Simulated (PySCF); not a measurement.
## Field gradients at the hydrogen positions

Species: C₅H₁₁NO.
Z-matrix (Å and degrees, PBE0-D3(BJ)/def2-SVP geometry), rows numbered from 1:
```
C 
N   1  1.4374
C   2  1.4461  1  112.87
C   3  1.5178  2  110.10  1   177.21
O   4  1.4024  3  111.40  2    56.49
C   5  1.4025  4  111.06  3   -58.14
C   2  1.4462  1  112.91  3  -126.64
H   1  1.1143  2  113.23  3    63.75
H   1  1.1013  2  110.07  3   -56.83
H   1  1.1012  2  110.12  3  -175.58
H   3  1.1027  2  109.32  1    56.83
H   3  1.1158  2  111.63  1   -61.72
H   4  1.1095  3  108.96  2   -65.38
H   4  1.1000  3  110.55  2   175.62
H   6  1.1000  5  107.22  4   179.19
H   6  1.1094  5  110.26  4   -63.03
H   7  1.1027  2  109.31  1   -56.88
H   7  1.1158  2  111.63  1    61.65
```

Level: PBE0/pcSseg-1 (PySCF, non-relativistic); Q(2H) = 0.00286 b; rigid geometry, the same for H and D, with no vibrational averaging.

Question: Rank these positions by the coupling χzz of a deuteron there, largest first.
A. H14 (methylene hydrogen)
B. H13 (methylene hydrogen)
C. H18 (methylene hydrogen)

Answer: A (191 kHz), B (179 kHz), C (174 kHz).

Q: Give the electric field gradient Vzz (the principal value of largest size), its asymmetry and the 2H coupling at each hydrogen.

A: 
| atom | bonded to | bond length (Å) | Vzz (au) | η | χzz (kHz) |
| --- | --- | --- | --- | --- | --- |
| H8 | C1 | 1.114 | 0.2642 | 0.06 | 178 |
| H9 | C1 | 1.101 | 0.2872 | 0.06 | 193 |
| H10 | C1 | 1.101 | 0.2873 | 0.06 | 193 |
| H11 | C3 | 1.103 | 0.2820 | 0.06 | 190 |
| H12 | C3 | 1.116 | 0.2591 | 0.06 | 174 |
| H13 | C4 | 1.109 | 0.2665 | 0.08 | 179 |
| H14 | C4 | 1.100 | 0.2838 | 0.06 | 191 |
| H15 | C6 | 1.100 | 0.2838 | 0.06 | 191 |
| H16 | C6 | 1.109 | 0.2665 | 0.08 | 179 |
| H17 | C7 | 1.103 | 0.2820 | 0.06 | 190 |
| H18 | C7 | 1.116 | 0.2592 | 0.06 | 174 |

Q: How does χzz go with the bond length over the 11 C–H bonds?

A: A straight-line fit has a slope of -11.6 kHz for each 0.01 Å, with a correlation coefficient of -0.98, over lengths from 1.100 to 1.116 Å. The longer bonds have the smaller couplings here.

Q: A static deuteron (I = 1) shows a doublet split by (3/2)χ, (3/4)χ(1 + η) and (3/4)χ(1 − η) with the field along z, y and x of the gradient. What are these for H18?

A: With |χ| = 174.2 kHz and η = 0.059: 261, 138 and 123 kHz, to first order and without motion.

One conformer (not necessarily the lowest) at the PBE0-D3(BJ)/def2-SVP geometry, without solvent, vibrations or thermal averaging. These gradients aren't converged with respect to the basis.

The run behind these numbers computed NMR shieldings as well. Hardware: Arm Neoverse V2, one thread, no GPU (shared host). Cost: 17 s wall, 1.1 GiB resident at most.
